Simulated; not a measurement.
All-electron atom: Rn in [Xe] 4f14 5d9.5 6s2 6p6 7s0.5 (fractional occupations, a model configuration). Method: scalar-relativistic Kohn-Sham, exchange-only PBE, spin-polarised, spherical densities, point nucleus; open shells are filled with parallel spins first (spin-orbit coupling, left out, can overturn this in heavy ions); computed with a radial shooting solver on a logarithmic mesh with Libxc functionals.

X-ray form factor f0, the Fourier transform of the density (f0(0) = 86):

sin(theta)/lambda (1/angstrom),f0 (electrons)
0.05,84.421
0.1,80.868
0.15,76.533
0.2,72.112
0.25,67.975
0.3,64.206
0.4,57.554
0.5,51.747
0.6,46.660
0.8,38.496
1,32.321
1.25,26.264
1.5,21.628
2,16.062

The calculation behind this took 0.45 s on one thread (processor not recorded).
